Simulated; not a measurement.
The numbers below are computed, except where a source is named.
How relativity changes the ionisation of neutral nobelium ([Rn] 5f14 7s2) to No+ ([Rn] 5f14 7s1). Spin-unpolarised spherical Kohn-Sham, PBEsol, point nucleus unless stated (finite: rms radius 5.8989 fm), a radial shooting solver on a logarithmic mesh with Libxc functionals. A level marked "c x" has the speed of light scaled by that factor.

level                        E(No) (hartree)  E(No+) (hartree)  IE (eV)   HOMO  <r> HOMO (bohr)
non-rel.                         -32788.7038       -32788.4968    5.634     7s            4.548
scalar-rel.                      -36584.0677       -36583.8140    6.902     7s            3.741
scalar-rel., finite nucleus      -36533.2955       -36533.0426    6.881     7s            3.751
Dirac                            -36803.4926       -36803.2378    6.933  7s1/2            3.737
Dirac, finite nucleus            -36751.2124       -36750.9584    6.912  7s1/2            3.747
Dirac, c x 1.25                  -35013.7474       -35013.5175    6.254  7s1/2            4.099
Dirac, c x 1.5                   -34237.0920       -34236.8709    6.015  7s1/2            4.257
Dirac, c x 10                    -32817.5564       -32817.3491    5.641  7s1/2            4.542

NIST Atomic Spectra Database: 6.626 eV (measured). The relativistic part of the total energy of No is -3963 hartree (Dirac, finite nucleus), 12 % of the non-relativistic value. Spin polarisation and multiplet splitting of open shells are left out at every level.

Beside tabulated values, note that relativity, absent from the non-relativistic runs, is large for the heavy elements, and spin-unpolarised runs miss the spin-polarisation part of the exchange energy of open shells, and scalar-relativistic runs lack spin-orbit coupling.

Cost: 16 timed runs behind this took 0.2 to 0.34 s of wall time each (median 0.29 s), on one thread (processor not recorded).
